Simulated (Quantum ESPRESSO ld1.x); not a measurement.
Isoelectronic series with 59 electrons, all held in the configuration [Xe] 4f3 6s2, which need not be the ground one along the series. Calculated with ld1.x of Quantum ESPRESSO 7.5: Dirac Kohn-Sham, PW91, spin-unpolarised, spherical densities, point nucleus; open shells are shared between the two j in proportion to 2j + 1. Total energies (hartree) and orbital eigenvalues (hartree):

ion,E (hartree),4f7/2,4f5/2
Pr,-9243.77,-0.04252,-0.05502
Pm2+,-10027.13,-1.20840,-1.22973
Eu4+,-10848.11,-2.81111,-2.84250
Tb6+,-11707.10,-4.75094,-4.79428
Ho8+,-12604.61,-6.99511,-7.05261
Tm10+,-13541.26,-9.52643,-9.60061
Lu12+,-14517.73,-12.3343,-12.4279
Ta14+,-15534.75,-15.4115,-15.5277
Re16+,-16593.15,-18.7529,-18.8951
Ir18+,-17693.81,-22.3547,-22.5266
Au20+,-18837.70,-26.2138,-26.4193
Tl22+,-20025.89,-30.3277,-30.5713
Bi24+,-21259.52,-34.6946,-34.9809
At26+,-22539.86,-39.3125,-39.6467
Fr28+,-23868.29,-44.1802,-44.5677
Ac30+,-25246.34,-49.2963,-49.7428
Pa32+,-26675.68,-54.6597,-55.1714
Np34+,-28158.18,-60.2692,-60.8528
Am36+,-29695.89,-66.1238,-66.7864
Bk38+,-31291.12,-72.2227,-72.9717
Es40+,-32946.45,-78.5648,-79.4081

Time and hardware: 21 timed runs behind this took 0.77 to 1.8 s of wall time each (median 1.1 s), on one thread (processor not recorded).
